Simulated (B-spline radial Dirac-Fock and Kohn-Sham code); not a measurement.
# Scattering functions of Rf³²⁺

System: rutherfordium as Rf³²⁺ in the configuration [Xe] 4f14 5d4 (predicted ground configuration).

Input of the calculation (task.json; shells as n, l, electrons):

```json
{"items": [{
  "Z": 104,
  "q": 32,
  "cfg": [[1, 0, 2], [2, 0, 2], [2, 1, 6], [3, 0, 2], [3, 1, 6], [3, 2, 10], [4, 0, 2], [4, 1, 6], [4, 2, 10], [4, 3, 14], [5, 0, 2], [5, 1, 6], [5, 2, 4]],
  "A": 267,
  "rrms": 5.9532,
  "do": ["scatter"],
  "s": [0.0, 0.05, 0.1, 0.15, 0.2, 0.25, 0.3, 0.35, 0.4, 0.45, 0.5, 0.6, 0.7, 0.8, 0.9, 1.0, 1.1, 1.2, 1.4, 1.6, 1.8, 2.0, 2.5, 3.0, 3.5, 4.0, 5.0, 6.0],
  "pz": [0, 0.1, 0.2, 0.3, 0.4, 0.5, 0.6, 0.8, 1.0, 1.2, 1.4, 1.6, 1.8, 2.0, 2.5, 3.0, 4.0, 5.0, 7.0, 10.0, 15.0, 20.0, 30.0, 40.0, 60.0, 100.0],
  "hv_scatter": [2000, 10000, 20000, 50000, 100000, 200000, 500000, 1000000]
}]}
```

Launch: `python xray_run.py task.json out`

Calculated with an atomic code on a B-spline grid, using Dirac-Fock orbitals of the configuration average with a finite nucleus. f₀ is the Fourier transform of the spherical electron density, S the Waller-Hartree incoherent function, and s = sin θ/λ. The electron scattering factor follows from the Mott-Bethe formula f_e = 0.023934 Å⁻¹·(Z − f₀)/s².

| s (Å⁻¹) | f₀ | S | f_e (Å) |
| --- | --- | --- | --- |
| 0 | 72.000 | 0.000 | – |
| 0.05 | 71.862 | 0.114 | 307.678 |
| 0.1 | 71.450 | 0.453 | 77.905 |
| 0.15 | 70.774 | 1.001 | 35.343 |
| 0.2 | 69.849 | 1.737 | 20.434 |
| 0.25 | 68.693 | 2.633 | 13.520 |
| 0.3 | 67.332 | 3.658 | 9.751 |
| 0.35 | 65.791 | 4.781 | 7.465 |
| 0.4 | 64.100 | 5.972 | 5.968 |
| 0.45 | 62.290 | 7.206 | 4.930 |
| 0.5 | 60.390 | 8.461 | 4.175 |
| 0.6 | 56.437 | 10.975 | 3.162 |
| 0.7 | 52.450 | 13.439 | 2.518 |
| 0.8 | 48.594 | 15.827 | 2.072 |
| 0.9 | 44.976 | 18.131 | 1.744 |
| 1 | 41.657 | 20.340 | 1.492 |
| 1.1 | 38.653 | 22.440 | 1.293 |
| 1.2 | 35.951 | 24.412 | 1.131 |
| 1.4 | 31.327 | 27.946 | 0.887 |
| 1.6 | 27.517 | 30.992 | 0.715 |
| 1.8 | 24.317 | 33.694 | 0.589 |
| 2 | 21.628 | 36.177 | 0.493 |
| 2.5 | 16.839 | 41.765 | 0.334 |
| 3 | 14.114 | 46.609 | 0.239 |
| 3.5 | 12.365 | 50.612 | 0.179 |
| 4 | 10.884 | 53.743 | 0.139 |
| 5 | 8.215 | 58.106 | 0.092 |
| 6 | 6.343 | 61.080 | 0.065 |

f₀ starts at the number of electrons, 72, and has fallen to half at s ≈ 1.20 Å⁻¹. The sum of ⟨r²⟩ over the electrons is 7.516 bohr². For an ion f_e diverges as s goes to zero, because of the net charge.
